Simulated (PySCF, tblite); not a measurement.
Isomers of C3H11ClSi3. All values are computed: GFN2-xTB (tblite) harmonic vibrations without scaling, gas phase. The method is semi-empirical: single wavenumbers can be off by several per cent or more. Modes of hydrogen on silicon can be 10 to 20 % off. One conformer each.

Electronic energies: PBE0/pcSseg-1 single points on the GFN2-xTB geometries (PySCF, gas phase).

| SMILES | electronic energy, lowest = 0 (kcal/mol) |
| --- | --- |
| C=CC[Si@H]([SiH3])[SiH2]Cl | 5.6 |
| [SiH3]C[C@@H]1C[Si@@H](Cl)[SiH2]1 | 0.5 |
| [SiH3][C@@H]1CC[Si@@H]1[SiH2]Cl | 2.1 |
| [SiH3]C[C@@H]1C[Si@H](Cl)[SiH2]1 | 0.0 |
| ClC[SiH]1[SiH2]CC[SiH2]1 | 9.7 |
| [SiH3]/C=C(\Cl)[SiH2]C[SiH3] | 32.4 |

Q: How do GFN2-xTB zero-point energies change the relative energies?

A: 
```json
{"SMILES": "[SiH3]C[C@@H]1C[Si@H](Cl)[SiH2]1", "ZPE (kcal/mol)": "76.4", "of it from modes above 1550 cm⁻¹": "40.2", "electronic (kcal/mol)": "0.0", "with ZPE, lowest = 0 (kcal/mol)": "0.0", "lowest mode (cm⁻¹)": "35", "rings": "1"}
{"SMILES": "[SiH3]C[C@@H]1C[Si@@H](Cl)[SiH2]1", "ZPE (kcal/mol)": "76.3", "of it from modes above 1550 cm⁻¹": "40.2", "electronic (kcal/mol)": "0.5", "with ZPE, lowest = 0 (kcal/mol)": "0.5", "lowest mode (cm⁻¹)": "31", "rings": "1"}
{"SMILES": "[SiH3][C@@H]1CC[Si@@H]1[SiH2]Cl", "ZPE (kcal/mol)": "76.4", "of it from modes above 1550 cm⁻¹": "40.3", "electronic (kcal/mol)": "2.1", "with ZPE, lowest = 0 (kcal/mol)": "2.2", "lowest mode (cm⁻¹)": "11", "rings": "1"}
{"SMILES": "C=CC[Si@H]([SiH3])[SiH2]Cl", "ZPE (kcal/mol)": "74.7", "of it from modes above 1550 cm⁻¹": "43.1", "electronic (kcal/mol)": "5.6", "with ZPE, lowest = 0 (kcal/mol)": "3.9", "lowest mode (cm⁻¹)": "18", "rings": "0"}
{"SMILES": "ClC[SiH]1[SiH2]CC[SiH2]1", "ZPE (kcal/mol)": "77.6", "of it from modes above 1550 cm⁻¹": "41.1", "electronic (kcal/mol)": "9.7", "with ZPE, lowest = 0 (kcal/mol)": "11.0", "lowest mode (cm⁻¹)": "41", "rings": "1"}
{"SMILES": "[SiH3]/C=C(\\Cl)[SiH2]C[SiH3]", "ZPE (kcal/mol)": "71.1", "of it from modes above 1550 cm⁻¹": "40.9", "electronic (kcal/mol)": "32.4", "with ZPE, lowest = 0 (kcal/mol)": "27.1", "lowest mode (cm⁻¹)": "20", "rings": "0"}
```

The zero-point energies span 6.5 kcal/mol, from `[SiH3]/C=C(\Cl)[SiH2]C[SiH3]` to `ClC[SiH]1[SiH2]CC[SiH2]1`. The order is unchanged.

Q: And how do the electronic energies of GFN2-xTB itself compare?

A: `[SiH3]C[C@@H]1C[Si@H](Cl)[SiH2]1` 2.4; `[SiH3]C[C@@H]1C[Si@@H](Cl)[SiH2]1` 2.7; `[SiH3][C@@H]1CC[Si@@H]1[SiH2]Cl` 0.0; `C=CC[Si@H]([SiH3])[SiH2]Cl` 12.0; `ClC[SiH]1[SiH2]CC[SiH2]1` 32.6; `[SiH3]/C=C(\Cl)[SiH2]C[SiH3]` 29.0 kcal/mol, lowest = 0. Against the energies above, taken from the same isomer `[SiH3]C[C@@H]1C[Si@H](Cl)[SiH2]1`, the largest difference is 20.5 kcal/mol.

Q: What do entropy and thermal enthalpy add at 298.15 K and 1 bar (rigid rotor, harmonic oscillator, one conformer each)?

A: 
| SMILES | point group | symmetry number | S (cal/(mol K)) | H − H(0) (kcal/mol) | ZPE + H − H(0) − TS (kcal/mol) |
| --- | --- | --- | --- | --- | --- |
| [SiH3]C[C@@H]1C[Si@H](Cl)[SiH2]1 | C1 | 1 | 105.9 | 7.76 | 52.5 |
| [SiH3]C[C@@H]1C[Si@@H](Cl)[SiH2]1 | C1 | 1 | 106.3 | 7.78 | 52.4 |
| ClC[SiH]1[SiH2]CC[SiH2]1 | C1 | 1 | 105.2 | 7.69 | 54.0 |

Not tabulated: `[SiH3][C@@H]1CC[Si@@H]1[SiH2]Cl` (lowest mode only 10 cm⁻¹); `C=CC[Si@H]([SiH3])[SiH2]Cl` (lowest mode only 18 cm⁻¹); `[SiH3]/C=C(\Cl)[SiH2]C[SiH3]` (lowest mode only 20 cm⁻¹).

Wall time of the runs with 18 atoms in the input: PBE0/pcSseg-1 NMR shielding in PySCF (6 runs), 36 to 85 s each. They ran on one thread of Arm Neoverse N1 or Arm Neoverse V1. Each time covers all that its run computed. The hosts were shared, so the times are rough.
